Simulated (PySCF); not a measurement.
A side-by-side comparison of computed properties.

First species: C₃H₃FN₂.
SMILES with atom numbers: `[F:1][c:2]1[cH:3][n:4][nH:5][cH:6]1` (hydrogens: H7 on C3; H8 on N5; H9 on C6)

Second species: C5H8FNSi.
Z-matrix (Å and degrees, GFN2-xTB geometry), rows numbered from 1:
```
C 
Si  1  1.8935
N   2  1.7631  1  108.36
C   3  1.3724  2  128.90  1   118.77
C   4  1.3605  3  109.77  2   179.84
C   5  1.4185  4  107.44  3    -0.13
C   6  1.3576  5  105.04  4     0.09
F   7  1.3435  3  118.54  2    -0.01
H   1  1.0870  2  111.10  3    60.53
H   1  1.0857  2  110.96  3  -179.74
H   1  1.0876  2  111.53  3   -59.57
H   2  1.4634  1  112.50  3  -117.49
H   2  1.4630  1  113.14  3   113.87
H   4  1.0708  3  119.96  2    -0.13
H   5  1.0717  4  126.71  3   179.94
H   6  1.0705  5  127.68  4  -179.89
```

Levels: CAM-B3LYP/def2-SVPD for dipole moment, HOMO energy, LUMO energy, HOMO–LUMO gap, static isotropic polarisability and electronic spatial extent ⟨r²⟩ about the centre of nuclear charge; TDDFT CAM-B3LYP/def2-SVPD for lowest singlet excitation; TDA CAM-B3LYP/def2-SVPD for lowest triplet excitation (Tamm–Dancoff); GFN2-xTB for rotational constant A and rotational constant C. Geometries: GFN2-xTB. Each structure is a single optimised conformer of the isolated species, non-relativistic unless stated; the electronic structure was computed with PySCF and density fitting.

Dipoles, sizes and rotational constants follow the conformer. The torsions of the flexible species, by atom-mapped SMILES:
- `[CH3:1][SiH2:2][n:3]1[cH:4][cH:5][cH:6][c:7]1[F:8]`: C1–Si2–N3–C4 119°

(1) Which has the higher static isotropic polarisability?

(2) Which of the two has the higher rotational constant C, and by how much?

(3) Which of the two has the higher ⟨r²⟩, and by how much?

(4) Which of the two has the higher dipole moment, and by how much?

(5) Which of the two has the higher LUMO energy, and by how much?

(6) Which has the higher rotational constant A?

(7) Which of the two has the higher HOMO–LUMO gap, and by how much?

(8) Which of the two has the higher S1 energy, and by how much?

Answers

(1) The second: 87.7 au against 46.2 au, a difference of 41.5 au.

(2) The first: 2.567 GHz against 1.058 GHz, a difference of 1.509 GHz.

(3) The second: 1149 bohr² against 446 bohr², a difference of 703 bohr².

(4) The first: 2.49 D against 1.86 D, a difference of 0.63 D.

(5) The first: 1.21 eV against 1.11 eV, a difference of 0.10 eV.

(6) The first: 9.604 GHz against 3.008 GHz, a difference of 6.596 GHz.

(7) The first: 9.81 eV against 8.53 eV, a difference of 1.28 eV.

(8) The first: 6.61 eV against 5.97 eV, a difference of 0.64 eV.

On the first: The polarisability is 6.85 Å³ as a volume (1 au = 0.148185 Å³), or 1.05 au for each of the 44 electrons. The principal polarisabilities are 31.1, 52.2 and 55.4 au; their mean is the isotropic value.

On the second: The polarisability is 13.00 Å³ as a volume (1 au = 0.148185 Å³), or 1.29 au for each of the 68 electrons. S1 lies 2.56 eV below the HOMO–LUMO gap; its leading configuration is HOMO→LUMO+1, weight 0.64.

Of two timed runs behind this (TDDFT CAM-B3LYP/def2-SVPD; inputs of 9 to 16 atoms), the shorter took 14 s of wall time and the longer 59 s, on one thread (processor not recorded).
